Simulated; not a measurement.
Consider the ligand exchange at the Si–O bond: `[AlH2][SiH2][O][AlH][SiH3]` + NH₃ → `N[SiH2][AlH2]` + `[OH][AlH][SiH3]`.

Program: an electronic-structure code. Geometries: PBE0-D4/def2-TZVP. ΔE: electronic, gas phase. CCSD(T)/CBS is the MP2 limit (def2-TZVPP, def2-QZVPP) plus CCSD(T) − MP2 in def2-TZVPP, frozen cores. This one scheme is used for every species. Functionals use def2-TZVPP. HSE06 is defined as in plane-wave codes. Each species was taken in one conformer, which may not be the lowest. Close contacts that the SMILES don't draw, and that count in the energies: H···Al 1.82 Å in `[AlH2][SiH2][O][AlH][SiH3]`.

Q: Is it downhill or uphill in electronic energy at CCSD(T)/CBS, and by how much? (Best estimate.)

A: the program gave: Uphill: ΔE = +1.20 eV.

Q: What do these levels give: HSE06-D4, BHLYP-D4, r2SCANh, HSE06, SCS-MP2/def2-QZVPP, MP2/CBS(def2)? (An estimate is asked.)

A: the program gave: HSE06-D4 1.32, BHLYP-D4 1.09, r2SCANh 1.31, HSE06 1.21, SCS-MP2/def2-QZVPP 1.08, MP2/CBS(def2) 1.21 eV.

Q: What do rigid-rotor, harmonic-oscillator terms from PBE0-D4/def2-TZVP frequencies (298.15 K, 1 bar) make of the CCSD(T)/CBS value? (An estimate is asked.)

A: Computed: ΔZPE = -0.09 eV, ΔH = +1.13 eV, ΔS = 86 J/(mol·K), ΔG = +0.87 eV. Modes under 50 cm⁻¹ make the entropy rough.

Largest T1 diagnostic among the species: 0.015.

The D4 term adds +0.21 eV with B3LYP and +0.11 eV with PBE0; it sums over pairs of atoms, weighted by their polarisabilities, and B3LYP, whose exchange is more repulsive, gets the larger term. From BLYP to BHLYP (50 % exact exchange), in def2-TZVPP and without D4, ΔE moves by +0.07 eV. In def2-TZVPP, CCSD(T) changes the Hartree–Fock value by +0.58 eV (the triples alone add +0.10 eV) and MP2 changes it by +0.59 eV.

B3LYP here is the variant with VWN-RPA as its local correlation; programs differ in this.

Wall-clock times of runs on species here (4 to 13 atoms): BHLYP-D4/def2-TZVPP single point (4 runs), 0.97 to 6.5 s each on 2 to 4 threads; CCSD(T)/def2-QZVPP single point, 10 s on 2 threads; PBE0-D4/def2-TZVP relaxation (4 runs), 2.4 to 51 s each on 2 to 4 threads; PBE0-D4/def2-TZVP vibrational analysis (4 runs), 7.5 s to 5 min each on 2 to 4 threads. They ran on various AMD EPYC and Arm Neoverse processors (where recorded). Some hosts were shared, so the times are rough. The program was a development build.
